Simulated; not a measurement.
CH4BFO (`OBCF`). Charge 0, multiplicity 1.

Z-matrix (Å, degrees):
```
C
B 1 1.572
F 1 1.389 2 112.6
H 1 1.098 2 110.8 3 -121.2
H 1 1.098 2 110.7 3 121.1
O 2 1.352 1 116.8 3 179.8
H 2 1.200 1 122.0 3 -0.2
H 6 0.960 2 113.6 1 180.0
```

(1) What are the harmonic wavenumbers in cm⁻¹ at PBE0-D4/def2-TZVP (finite differences of forces, unscaled)? (An estimate is asked.)

(2) Is this a minimum?

(3) Give the ideal-gas thermochemistry at 298.15 K and 1 bar (rigid rotor, harmonic oscillator; point group Cs, symmetry number 1).

(4) Rotational constants (cm⁻¹)?

Answers

(1) The calculation gave: 87, 260, 446, 493, 724, 894, 991, 1007, 1091, 1194, 1251, 1300, 1441, 1454, 2597, 3022, 3062, 3892.

(2) Yes, all 18 modes are real.

(3) Zero-point energy 150.8 kJ/mol; H(298) − E = 166.0 kJ/mol; entropy 292.9 J/(mol·K), of which translation 160.3, rotation 100.5, vibration 32.2; G(298) − E = 78.7 kJ/mol. Modes under 100 cm⁻¹ are hindered rotations or soft bends, so the harmonic entropy is rough.

(4) 1.249, 0.1244, 0.1156.

Wall times of runs on this molecule (8 atoms): PBE0-D4/def2-TZVP relaxation, 21 s; PBE0-D4/def2-TZVP vibrational analysis, 84 s. They ran on 2 threads of Arm Neoverse V1. The hosts were shared, so the times are rough. The program was a development build.
